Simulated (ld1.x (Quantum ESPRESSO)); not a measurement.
**Hf: RRKJ pseudisation with LDA (PZ), scalar-relativistic reference atom.**

ld1.x (Quantum ESPRESSO) 7.5 was run on this input:

```
&input
   title='Hf', zed=72., rel=1, dft='PZ', iswitch=3,
   config='[Xe] 4f14 5d2 6s1.5 6p0.5',
   nld=3, rlderiv=4.30, eminld=-2.0, emaxld=5.0, deld=0.02
 /
 &inputp
   pseudotype=2, tm=.false., rho0=0.02, lloc=-1, rcloc=2.25,
   nlcc=.true., rcore=1.40,
   file_pseudopw='Hf.UPF', file_wfcaegen='ae.wfc', file_wfcncgen='nc.wfc', file_beta='beta', file_chi='chi'
 /
3
6S  1  0   1.50   0.00  2.25  2.25  0.0
6P  2  1   0.50   0.00  3.95  3.95  0.0
5D  3  2   2.00   0.00  3.00  3.00  0.0
 &test
   configts(1)='5d2 6s1.5 6p0.5'
 /
```

Command:

```bash
ld1.x < Hf.in > Hf.out
```

Output (shortened: banner, matrices, multipoles, cross overlaps and the repeated all-electron block are left out):

```
[... start of the log left out ...]
     s(3D/3D) =  1.000000  <r> =   0.1890  <r2> =    0.0419  r(max) =   0.1550
     s(5S/5S) =  1.000000  <r> =   1.1343  <r2> =    1.4487  r(max) =   1.0109
     s(5P/5P) =  1.000000  <r> =   1.3425  <r2> =    2.0518  r(max) =   1.1599
     s(4D/4D) =  1.000000  <r> =   0.5354  <r2> =    0.3327  r(max) =   0.4716
     s(4F/4F) =  1.000000  <r> =   0.6771  <r2> =    0.5950  r(max) =   0.4542
     s(5D/5D) =  1.000000  <r> =   2.4375  <r2> =    7.3877  r(max) =   1.6876
     s(6S/6S) =  1.000000  <r> =   3.3853  <r2> =   13.0688  r(max) =   2.8529
     s(6P/6P) =  1.000000  <r> =   4.9430  <r2> =   28.3539  r(max) =   3.9982

     ------------------------ End of All-electron run ------------------------

     --------------------- Generating NC pseudopotential ---------------------

      Generating local potential from pseudized AE potential:
      Matching radius rcloc =   2.2500

      Local pseudo, rcloc= 2.278 Estimated cut-off energy=     4.77 Ry

      Computing core charge for nlcc:

       r > 1.42 : true rho core
       r < 1.42 : rho core = a sin(br)/r    a=  10.24  b=   1.80

      Integrated core pseudo-charge :  11.86
     Message from routine compute phi:
     negative determinant

      ld=   0.496056 f2ae  0.635178 faenor  0.159515
           0        1272        1271   99.318700937059646

 %%%%%%%%%%%%%%%%%%%%%%%%%%%%%%%%%%%%%%%%%%%%%%%%%%%%%%%%%%%%%%%%%%%%%%%%%%%%%%
     Error in routine compute_chi (1):
     n is too large
 %%%%%%%%%%%%%%%%%%%%%%%%%%%%%%%%%%%%%%%%%%%%%%%%%%%%%%%%%%%%%%%%%%%%%%%%%%%%%%

     stopping ...
```

The run stopped because the Bessel-function wave could not be built (negative determinant in compute_phi), and the routine for χ then failed on it.

The run took about 0.13 s on one core of a shared server CPU.
